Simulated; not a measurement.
Question: Species: Pu35+. Configuration: [Kr] 4d10 4f13. Calculated with a radial shooting solver on a logarithmic mesh with Libxc functionals: Dirac Kohn-Sham, LB94 model potential, spin-unpolarised, spherical densities, finite nucleus; open shells fill j = l - 1/2 first; Fermi nuclear charge, rms radius 5.8948 fm. Some entries of the table are withheld. Estimate them.

orbital  occ.  eigenvalue (hartree)  r(max) (bohr)  <r^2> (bohr^2)
1s1/2       2             -4535.797       0.007811       0.0002459
2s1/2       2             -889.5573        0.04693        0.003602
2p1/2       2             -861.7280            (1)        0.002463
2p3/2       4             -703.8357            (2)        0.003621
3s1/2       2             -257.1710         0.1325             (3)
3p1/2       2             -244.1507         0.1223         0.02077
3p3/2       4             -207.4295         0.1405         0.02677
3d3/2       4             -186.4427         0.1077         0.02000
3d5/2       6             -179.0479         0.1126         0.02159
4s1/2       2             -95.47592         0.2929          0.1054
4p1/2       2             -89.50309            (4)          0.1041
4p3/2       4             -79.54434            (5)          0.1290
4d3/2       4             -69.90530         0.3087          0.1254
4d5/2       6             -68.03751         0.3183          0.1328
4f5/2       6             -55.45872         0.2651             (6)
4f7/2       7             -54.93529         0.2693             (7)
5s1/2       0             -48.44279         0.5722          0.3658
5p1/2       0                   (8)         0.5795             (9)
5p3/2       0                  (10)         0.6321            (11)

Answer: 
(1) 2p1/2 r(max) (bohr): 0.03322
(2) 2p3/2 r(max) (bohr): 0.04244
(3) 3s1/2 <r^2> (bohr^2): 0.02324
(4) 4p1/2 r(max) (bohr): 0.2880
(5) 4p3/2 r(max) (bohr): 0.3224
(6) 4f5/2 <r^2> (bohr^2): 0.1183
(7) 4f7/2 <r^2> (bohr^2): 0.1215
(8) 5p1/2 eigenvalue (hartree): -45.80087
(9) 5p1/2 <r^2> (bohr^2): 0.3776
(10) 5p3/2 eigenvalue (hartree): -42.32877
(11) 5p3/2 <r^2> (bohr^2): 0.4415

Time and hardware: the run behind this took 0.14 s on one thread (processor not recorded).
